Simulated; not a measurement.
All-electron atom: B IV in 1s1 2s1 (not the ground configuration).

Calculated with a radial shooting solver on a logarithmic mesh with Libxc functionals: scalar-relativistic Kohn-Sham, BLYP, spin-unpolarised, spherical densities, finite nucleus; Fermi nuclear charge, rms radius 2.406 fm.

Energy parts (eV):
part                    energy
total                 -393.123
kinetic                392.504
electron-nucleus      -816.172
Hartree                 75.712
exchange-correlation   -45.167

Orbitals (lengths in bohr, moments of r in powers of bohr; r(90%) holds 90 % of the orbital's charge):
orbital  occ.  eigenvalue (eV)  r(90%)
1s          1        -276.8861   0.548
2s          1         -52.4708    2.10

The highest occupied level is 2s at -52.471 eV. The density falls to 0.001 e/bohr^3 at r = 2.56 bohr. The electron density at the nucleus is 43.15 e/bohr^3 (large components only). Summed over all electrons, <r^2> = 2.325 bohr^2, which gives a Langevin (diamagnetic) susceptibility term of -1.84 x 10^-6 cm^3/mol.

Run time: the run behind this needed 0.06 s on one thread (processor not recorded).
